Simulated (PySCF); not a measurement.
Ga2(mu-F)2(F)4 (F6Ga2), SMILES [F][Ga]([F])[F].[F][Ga]([F])[F] (of the two monomers; the molecule is their bridged dimer), neutral, multiplicity 1.

The structure is a stationary point at B3LYP-D3(BJ)/def2-SVP. The isomer is the one that the SMILES or the coordinates give; other isomers of the formula were not compared.

Computed with TDA-PBE0/def2-SVPD in PySCF.

Vertical excitations.  State labels are in the subgroup D2h.

```tsv
state	symmetry	energy (eV)	λ (nm)	f	main pairs
S1	B3g	7.75	160	0.000	HOMO→LUMO 89 %
S2	B2u	7.75	160	0.020	HOMO−1→LUMO 89 %
S3	B1g	7.77	159	0.000	HOMO−2→LUMO 89 %
S4	Au	7.79	159	0.000	HOMO−3→LUMO 88 %
S5	B1u	7.97	156	0.158	HOMO−4→LUMO 89 %
S6	B2g	7.99	155	0.000	HOMO−5→LUMO 92 %
T1	B3g	7.34	169	0	HOMO→LUMO 81 %, HOMO−1→LUMO+1 16 %
T2	B2u	7.35	169	0	HOMO−1→LUMO 81 %, HOMO→LUMO+1 16 %
```
Triplets are in the Tamm–Dancoff approximation.
